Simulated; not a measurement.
Reactions of `PN1C[SiH2]1`.

Computed with an electronic-structure code on PBE0-D4/def2-TZVP structures; ΔE is electronic, products minus reactants. CCSD(T)/CBS adds triple-zeta CCSD(T) − MP2 to the extrapolated MP2 energy (def2 sets, frozen cores). This one scheme is used for every species. DFT in def2-TZVPP. For Se outer-core shells are correlated without core-valence functions, which leaves a few kJ/mol of doubt a bond. Scalar relativity is left out up to krypton. One conformer a species, not always the lowest.

| reaction | PBE-D4 (eV) | CCSD(T)/CBS(def2) (eV) |
| --- | --- | --- |
| `PN1C[SiH2]1` + H₂Se → `P[SeH]` + `C1N[SiH2]1` | -0.29 | -0.22 |
| `PN1C[SiH2]1` + `O[SiH3]` → `[SiH3]OP` + `C1N[SiH2]1` | 0.12 | 0.09 |
| `PN1C[SiH2]1` + PH₃ → `PP` + `C1N[SiH2]1` | -0.16 | -0.06 |
| `PN1C[SiH2]1` + `O[SiH2][SiH3]` → `O[SiH2][SiH2]P` + `C1N[SiH2]1` | -0.41 | -0.32 |
| `PN1C[SiH2]1` + `NCS` → `NCSP` + `C1N[SiH2]1` | -0.46 | -0.32 |

Largest T1 diagnostic: 0.014, for `PP`.

Wall-clock times of runs on species here: PBE0-D4/def2-TZVP vibrational analysis (11 runs), 4.5 s to 3.3 min each. They ran on 2 threads of various AMD EPYC, Arm Neoverse and Intel Xeon processors (where recorded). Some shared hosts; development build.
